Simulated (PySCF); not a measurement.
A structure optimised at PBE-D3(BJ)/def2-SVP, used in a PySCF frequency run:

```xyz
11

F     -1.6712    -0.0025     0.0000
C     -0.2939    -0.0746     0.0000
Si     0.4372     1.7197     0.0000
O      0.1716    -0.9245    -1.0329
C      0.6753    -1.7747     0.0000
O      0.1716    -0.9245     1.0329
H      1.9334     1.5971     0.0000
H     -0.0300     2.4344    -1.2335
H     -0.0300     2.4344     1.2335
H      1.7883    -1.8352     0.0000
H      0.2240    -2.7953     0.0000
```

Write its SMILES, formula and point group.

FC1([SiH3])OCO1, C2H5FO2Si, Cs

What are its rotational constants (standard atomic weights)?

4.6008, 2.3920, 2.0484 GHz
